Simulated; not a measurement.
Re3+, configuration [Xe] 4f14 5d3.75 6p0.25 (fractional occupations, a model configuration). Calculated with a radial shooting solver on a logarithmic mesh with Libxc functionals: Dirac Kohn-Sham, XLYP, spin-unpolarised, spherical densities, point nucleus; open shells fill j = l - 1/2 first.

Unscreened Slater integrals over Kohn-Sham orbitals (eV). Large and small components are both included. Empty in this configuration: 5d5/2.

integral           value
F0(6p1/2,6p1/2)   8.3392
F0(6p1/2,5d3/2)   9.9229
G1(6p1/2,5d3/2)   2.0385
F0(6p1/2,4f7/2)   10.997
G4(6p1/2,4f7/2)  0.33050
F0(6p1/2,5p3/2)   10.359
G2(6p1/2,5p3/2)  0.72506
F0(6p1/2,5d5/2)   9.8739
G3(6p1/2,5d5/2)   1.7247
F0(5d3/2,5d3/2)   14.857
F2(5d3/2,5d3/2)   7.7547
F0(5d3/2,4f7/2)   19.110
F2(5d3/2,4f7/2)   4.5660
G3(5d3/2,4f7/2)   1.5269
G5(5d3/2,4f7/2)   1.1949
F0(5d3/2,5p3/2)   16.819
F2(5d3/2,5p3/2)   8.4047
G1(5d3/2,5p3/2)   10.236
G3(5d3/2,5p3/2)   6.3227
F0(5d3/2,5d5/2)   14.652
F2(5d3/2,5d5/2)   7.6440
G2(5d3/2,5d5/2)   7.6366
G4(5d3/2,5d5/2)   5.0552
F0(4f7/2,4f7/2)   42.899
F2(4f7/2,4f7/2)   20.849
F4(4f7/2,4f7/2)   13.177
F6(4f7/2,4f7/2)   9.5074
F0(4f7/2,5p3/2)   24.539
F2(4f7/2,5p3/2)   7.6790
G2(4f7/2,5p3/2)   3.2125
G4(4f7/2,5p3/2)   2.6321
F0(4f7/2,5d5/2)   18.638
F2(4f7/2,5d5/2)   4.3241
F4(4f7/2,5d5/2)   2.0254
G1(4f7/2,5d5/2)   1.5851
G3(4f7/2,5d5/2)   1.4137
G5(4f7/2,5d5/2)   1.1100
F0(5p3/2,5p3/2)   19.981
F2(5p3/2,5p3/2)   10.780
F0(5p3/2,5d5/2)   16.507
F2(5p3/2,5d5/2)   8.1424
G1(5p3/2,5d5/2)   9.7630
G3(5p3/2,5d5/2)   6.0316
F0(5d5/2,5d5/2)   14.456
F2(5d5/2,5d5/2)   7.5478
F4(5d5/2,5d5/2)   4.9954

The run behind this took 0.19 s of wall time on one thread (processor not recorded).
